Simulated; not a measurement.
```yaml
crystal:
  periodic: [false, false, false]
  atoms:
    - {symbol: B, position_ang: [0.124452, 0.672544, 0.815764]}
    - {symbol: B, position_ang: [0.664026, -0.823857, -0.116698]}
    - {symbol: C, position_ang: [0.684191, 0.641112, -0.632916]}
    - {symbol: C, position_ang: [-0.684193, -0.641109, 0.632917]}
    - {symbol: B, position_ang: [-0.788477, 0.151307, -0.699070]}
    - {symbol: H, position_ang: [0.264457, 1.429220, 1.733621]}
    - {symbol: H, position_ang: [1.411138, -1.750789, -0.247999]}
    - {symbol: H, position_ang: [1.340196, 1.255814, -1.239784]}
    - {symbol: H, position_ang: [-1.340196, -1.255808, 1.239791]}
    - {symbol: H, position_ang: [-1.675586, 0.321565, -1.485626]}
basis:
  gaussian: {orbitals: def2-SVP, final_grid: {core_spheres: 1, valence_spheres: 1, degree: 1}}
magnetization: {spin_polarized: true, initial_magnetization: 2}
hamiltonian: {xc: {name: PBE}}
scf: {omitted_lower_state_checks: [starts]}
output: {forces: true}
```

```sh
$ dft run in.yaml --threads 2 --pin off --events-out ev --progress --plain --max-ram 4352MiB
```

Output, abridged:

```
Functional definition: PBE
1068 factors; their error is unknown
mean field evaluation 1: about -4155.0751 eV, gradient 4.8e1 eV
mean field evaluation 2: about -4114.7183 eV, gradient 9.5e1 eV
mean field evaluation 4: about -4161.7400 eV, gradient 2.8e1 eV
mean field evaluation 8: about -4169.2030 eV, gradient 5.4e-1 eV
mean field evaluation 16: about -4152.0594 eV, gradient 2.4e0 eV
mean field evaluation 32: about -4152.4528 eV, gradient 1.3e-2 eV
mean field -4152.45277366 eV, -152.5998247983 hartree, gradient 1.7e-6 eV, S^2 2.084860; 0 other end points of the search recorded, 0 dependent functions left out
reference -4152.45290202 eV, -152.5998295155 hartree; 17, 15 occupied and 78, 80 virtual orbitals, 1068 factors
Total energy: -4152.45290202 eV, -152.5998295155 hartree
Atom 0 at     0.124452     0.672544     0.815764 Å, force    -1.802644    -9.744481   -11.820816 eV/Å
Atom 1 at     0.664026    -0.823857    -0.116698 Å, force   -27.870790    26.649858    -3.134841 eV/Å
Atom 2 at     0.684191     0.641112    -0.632916 Å, force   -17.202640   -20.612906     8.391055 eV/Å
Atom 3 at    -0.684193    -0.641109     0.632917 Å, force    15.191369     9.741433   -21.577260 eV/Å
Atom 4 at    -0.788477     0.151307    -0.699070 Å, force    30.482674   -12.529098    20.263856 eV/Å
Atom 5 at     0.264457     1.429220     1.733621 Å, force    -0.951398    -5.142333    -6.237978 eV/Å
Atom 6 at     1.411138    -1.750789    -0.247999 Å, force     6.040723     3.059591     9.629887 eV/Å
Atom 7 at     1.340196     1.255814    -1.239784 Å, force    -2.636186    -2.892065     1.732299 eV/Å
Atom 8 at    -1.340196    -1.255808     1.239791 Å, force     2.447219     1.871191    -2.970460 eV/Å
Atom 9 at    -1.675586     0.321565    -1.485626 Å, force    -3.698328     9.598810     5.724257 eV/Å
Dipole moment:     0.138451     0.748227     0.907565 e Å
Checks for a lower state left out: starts
```

In this input the integration grid is far too coarse. The calculation finished and met its thresholds. The result belongs to that input, not to the species as meant.

Time and hardware: the calculation behind this (10 atoms in its input) took 3.7 s (wall time) on 2 threads of Arm Neoverse N1. The host was shared, so the time is rough. The program was a development build.
